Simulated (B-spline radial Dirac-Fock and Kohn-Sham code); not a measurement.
## Compton profile of Bh⁶⁺

System: Bh⁶⁺, configuration 1s2 2s2 2p6 3s2 3p6 3d10 4s2 4p6 4d10 4f14 5s2 5p6 5d10 5f14 6s2 6p6 6d1 (predicted ground configuration).

Method: the impulse approximation on relativistic Hartree-Fock (Dirac-Fock) wave functions, averaged over the configuration. Computed with a radial finite-basis atomic code. pz is in atomic units of momentum; subshell profiles are per electron, for a selection of subshells; open shells are spread over both j values by their weights.

```
  pz  J total   J 5f5/2   J 5f7/2   J 6p3/2   J 6d5/2
   0    8.546     0.106     0.109     0.302     0.288
 0.2    8.519     0.106     0.109     0.302     0.288
0.29    8.488     0.106     0.109     0.302     0.288
0.41    8.426     0.106     0.109     0.299     0.288
0.58    8.292     0.106     0.109     0.291     0.286
0.83    7.985     0.106     0.109     0.265     0.273
 1.2    7.333     0.106     0.109     0.196     0.222
 1.7    6.382     0.105     0.107    0.0946     0.119
 2.4    5.428    0.0978    0.0993    0.0266    0.0289
 3.4    4.406    0.0759    0.0754    0.0183   0.00833
 4.8    3.041    0.0398    0.0382   0.00935   0.00654
 6.9    1.945    0.0100   0.00921   0.00213   0.00146
 9.8    1.324   0.00224   0.00218   0.00155  0.000672
  14   0.7727   0.00190   0.00187  0.000293  0.000311
  20   0.3996  0.000813  0.000757  0.000206  6.00e-05
  28   0.1948  0.000165  0.000146  4.72e-05  4.99e-05
  40  0.08265  1.57e-05  1.31e-05  1.69e-05  1.73e-05
  57  0.03231    < 1e-6    < 1e-6  1.09e-05  2.56e-06
  81  0.01256    < 1e-6    < 1e-6  2.91e-06    < 1e-6
```

J(0) = 8.546. The 6p3/2 subshell gives the largest part, 14 %.

Mean momentum ⟨p⟩ by subshell (a.u.): 1s1/2 155, 2s1/2 54.8, 2p1/2 70.1, 2p3/2 49.5, 3s1/2 26.1, 3p1/2 30.9, 3p3/2 24.8, 3d3/2 29.8, 3d5/2 28.3, 4s1/2 14.0, 4p1/2 15.8, 4p3/2 13.4, 4d3/2 15.2, 4d5/2 14.5, 4f5/2 16.2, 4f7/2 15.9, 5s1/2 7.44, 5p1/2 8.06, 5p3/2 6.87, 5d3/2 7.17, 5d5/2 6.86, 5f5/2 6.33, 5f7/2 6.17, 6s1/2 3.37, 6p1/2 3.51, 6p3/2 2.86, 6d3/2 2.59, 6d5/2 2.47.
